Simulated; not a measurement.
Consider the formal exchange of groups at a Ge–C bond: `ClC[CH2][GeH3]` + `[Cl][SnH3]` → `[Cl][SnH2][GeH3]` + `CCCl`.

Gas-phase electronic energies from the program, PBE0-D4/def2-TZVP geometries. CBS: MP2 limit from def2 TZ/QZ plus the TZ coupled-cluster correction, frozen cores. DFT in def2-TZVPP. def2 core potentials past Kr. For Ge, Sn outer-core shells are correlated without core-valence functions, which leaves a few kJ/mol of doubt a bond. Scalar relativity is left out up to krypton. Each species was taken in one conformer, which may not be the lowest.

```json
{"level": "r2SCANh-D4", "ΔE (kJ/mol)": "-74.4", "difference from CCSD(T)/CBS": "-2.9"}
{"level": "r2SCAN0-D4", "ΔE (kJ/mol)": "-74.7", "difference from CCSD(T)/CBS": "-3.2"}
{"level": "CAM-B3LYP-D4", "ΔE (kJ/mol)": "-70.8", "difference from CCSD(T)/CBS": "0.7"}
{"level": "PBE", "ΔE (kJ/mol)": "-78.9", "difference from CCSD(T)/CBS": "-7.4"}
{"level": "r2SCAN", "ΔE (kJ/mol)": "-74.8", "difference from CCSD(T)/CBS": "-3.3"}
{"level": "BHLYP", "ΔE (kJ/mol)": "-76.6", "difference from CCSD(T)/CBS": "-5.1"}
{"level": "HF/def2-TZVPP", "ΔE (kJ/mol)": "-72.9", "difference from CCSD(T)/CBS": "-1.4"}
{"level": "MP2/def2-QZVPP", "ΔE (kJ/mol)": "-70.0", "difference from CCSD(T)/CBS": "1.5"}
{"level": "SCS-MP2/def2-QZVPP", "ΔE (kJ/mol)": "-68.6", "difference from CCSD(T)/CBS": "2.9"}
{"level": "CCSD/CBS(def2)", "ΔE (kJ/mol)": "-73.0", "difference from CCSD(T)/CBS": "-1.5"}
{"level": "CCSD(T)/CBS", "ΔE (kJ/mol)": "-71.5", "difference from CCSD(T)/CBS": "0"}
```

Largest T1 diagnostic among the species: 0.012.

The D4 term adds +3.8 kJ/mol with B3LYP and +1.9 kJ/mol with PBE0; it sums over pairs of atoms, weighted by their polarisabilities, and B3LYP, whose exchange is more repulsive, gets the larger term. From BLYP to BHLYP (50 % exact exchange), in def2-TZVPP and without D4, ΔE moves by +5.1 kJ/mol. Leaving LDA and LC-ωPBE aside and taking each functional with its dispersion term where it has one, the values, not all of them listed here, spread over 14.1 kJ/mol, from PBE-D4 to B97M-V. LDA lies +8.0 kJ/mol from PBE without D4.

CCSD(T)/CBS has its own doubt, a few kJ/mol and more with outer-core shells, so smaller differences from it don't rank the levels.

B3LYP here is the variant with VWN-RPA as its local correlation; programs differ in this.

Wall times of runs on species here (5 to 11 atoms): PBE-D4/def2-TZVPP single point (4 runs), 1.1 to 2.3 s each; PBE0-D4/def2-TZVPP single point (4 runs), 1.1 to 3 s each; B3LYP-D4/def2-TZVPP single point (4 runs), 1.4 to 4.7 s each; B97M-V/def2-TZVPP single point (4 runs), 2.7 to 9.5 s each; MP2/def2-QZVPP single point (4 runs), 4.4 to 26 s each; PBE0-D4/def2-TZVP vibrational analysis (4 runs), 15 s to 2.3 min each. They ran on 2 to 4 threads of Arm Neoverse V1 or Arm Neoverse V2 (where recorded). Some hosts were shared, so the times are rough. The program was a development build.
